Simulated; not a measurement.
Reactions of H8N2OSi2 (`N[SiH](O)N[SiH3]`).

Computed with an electronic-structure code on PBE0-D4/def2-TZVP structures; ΔE is electronic, products minus reactants. CBS: MP2 limit from def2 TZ/QZ plus the TZ coupled-cluster correction, frozen cores. This one scheme is used for every species. DFT in def2-TZVPP. B3LYP here is the variant with VWN-RPA as its local correlation; programs differ in this. No spin–orbit coupling; open shells (•) take unrestricted orbitals. Each species was taken in one conformer, which may not be the lowest.

```
                                                                            reaction  B3LYP-D4 (kcal/mol)  CCSD(T)/CBS(def2) (kcal/mol)
                       `N[SiH](O)N[SiH3]` + `BNC=C` → `BN([SiH3])C=C` + `N[SiH](N)O`                  6.2                           4.8
                                 `N[SiH](O)N[SiH3]` + H₂S → `N[SiH](O)S` + `N[SiH3]`                  4.0                           4.0
`N[SiH](O)N[SiH3]` + `[OH][Al]([SH])[Cl]` → `[SiH3][O][Al]([SH])[Cl]` + `N[SiH](N)O`                -13.1                         -13.0
                                 `N[SiH](O)N[SiH3]` + NH₃ → `N[SiH](N)N[SiH3]` + H₂O                 11.3                          10.7
            `N[SiH](O)N[SiH3]` + `N[SiH](N)F` → `N[Si@H](O)N[Si@@H](N)F` + `N[SiH3]`                 -1.4                          -0.8
                                `N[SiH](O)N[SiH3]` + HCl → `N[SiH](Cl)N[SiH3]` + H₂O                 -0.2                          -0.9
                     `N[SiH](O)N[SiH3]` + `[SiH3]S` → `N[SiH](O)S[SiH3]` + `N[SiH3]`                  1.7                           1.6
                                     `N[SiH](O)N[SiH3]` → `[NH][SiH3]`• + `N[SiH]O`•                117.6                         125.2
                                   `N[SiH](O)N[SiH3]` → `[NH][SiH](N)O`• + `[SiH3]`•                109.3                         116.1
                                          `N[SiH](O)N[SiH3]` → `NN[SiH3]` + `O[SiH]`                119.7                         124.4
```

Largest T1 diagnostic: 0.016, for `O[SiH]`.

Wall-clock times of runs on species here (2 to 15 atoms): PBE0-D4/def2-TZVPP single point (24 runs), 0.2 to 12 s each on 2 to 4 threads, plus one NVIDIA H100 GPU for 2 of the runs; PBE0-D4/def2-TZVP vibrational analysis (21 runs), 0.8 s to 4.1 min each on 2 to 4 threads, plus one NVIDIA H100 GPU for one of the runs. They ran on various AMD EPYC and Arm Neoverse processors (where recorded). Some hosts and some GPUs were shared, so the times are rough. The program was a development build.
